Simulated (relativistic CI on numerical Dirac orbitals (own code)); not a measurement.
# Sensitivity of the levels of Cf⁷⁺ to α and to the nuclear radius

These numbers are calculated, not measured: Dirac-Coulomb-Breit CI, orbitals from a KLI potential per configuration, derivatives by finite differences, unscaled Slater integrals, QED left out (own radial code, finite nucleus).

Configurations in the expansion (outside the closed core [Xe] 4f14 5d10 6p6): 5f5.6s2, 5f4.6s2.7s, 5f3.6s2.7s2, 5f4.6s.7s2. Levels of other configurations are missing.

With x = (α/α₀)² − 1 an excitation energy changes as ω = ω₀ + qx; K = 2q/ω₀ is the relative enhancement. Terms are leading LS components, so labels can repeat. The field-shift factor is F = δν/δ⟨r²⟩ for the transition from the lowest level.

Lowest level 5f5.6s2 6H°_5/2.

```tsv
Level	ω₀ (cm⁻¹)	q (cm⁻¹)	F (GHz/fm²)
5f5.6s2 6H°_7/2	6890.5	9338	3.47
5f5.6s2 6H°_9/2	12785.9	14890	5.77
5f5.6s2 6F°_5/2	13146.1	5407	3.25
5f5.6s2 6F°_3/2	13604.6	7883	3.99
5f5.6s2 6F°_1/2	14512.8	10340	4.77
5f5.6s2 6H°_11/2	17526.8	17150	7.02
5f5.6s2 6F°_7/2	19227.8	13180	6.16
5f5.6s2 6H°_13/2	21239.6	16940	7.47
5f5.6s2 6H°_15/2	22494.5	9465	5.66
5f5.6s2 6F°_9/2	24741.6	16920	7.9
5f5.6s2 6F°_5/2	26750.9	14410	7.58
5f5.6s2 4M°_15/2	28857.3	16690	8.49
5f5.6s2 6F°_11/2	29630.2	18610	9
5f5.6s2 4F°_3/2	30195.6	15310	8.32
5f5.6s2 4I°_9/2	31865.2	11480	7.52
5f5.6s2 4L°_13/2	32114.3	12970	7.93
5f5.6s2 4K°_11/2	32248.3	13170	8
5f5.6s2 4P°_5/2	33825.2	10200	7.35
5f5.6s2 4G°_7/2	34782.5	17930	9.64
5f5.6s2 4M°_17/2	36020.9	15740	9.24
5f5.6s2 2P°_1/2	37359.4	10640	8.04
5f5.6s2 6P°_3/2	39317.9	12520	8.67
5f5.6s2 4G°_9/2	40532.2	17540	10.3
```

At this charge configurations can still be misplaced by up to about 7 % of their energy. Terms inside the open d or f shell come out 10 to 20 % too wide with unscaled integrals. Levels and lines within the n = 5 or 6 shells can be off by up to 10 % or somewhat more, and those that change n by about 2 %, since core polarisation is missing.

(1) Which transition from the lowest level has the largest |K|?

Results:

(1) 5f5.6s2 6H°_7/2 at 6890.5 cm⁻¹, K = 2.71.
